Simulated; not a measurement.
The nuclear charge of neutral americium is varied continuously with 95 electrons held in [Rn] 5f7 7s2. Method: scalar-relativistic Kohn-Sham, LDA (Slater exchange, Perdew-Wang correlation), spin-unpolarised, spherical densities, point nucleus; computed with a radial shooting solver on a logarithmic mesh with Libxc functionals. By the Hellmann-Feynman theorem dE/dZ = E(electron-nucleus)/Z, the electronic potential at the nucleus. The scalar-relativistic energy here is not variational (the density holds large components alone), so the two differ by a part that grows with Z.

Z      E (hartree)  E(electron-nucleus)/Z (hartree)  HOMO  e(HOMO) (eV)  <r> HOMO (bohr)
94.75  -30169.2560                         -811.389    5f        -0.304            1.430
95     -30375.4881                         -815.144    5f        -2.686            1.367
95.25  -30582.6939                         -818.905    5f        -5.379            1.321
95.5   -30790.8757                         -822.674    7s        -7.215            3.699
95.75  -31000.0362                         -826.453    7s        -8.948            3.564
96     -31210.1784                         -830.243    7s       -10.775            3.445

The central difference of E at Z = 95 is -826.876 hartree, to compare with the third column; the second derivative is -15.6 hartree.

Run times: 6 timed runs behind this needed 0.2 to 0.52 s of wall time each (median 0.2 s), on one thread (processor not recorded).
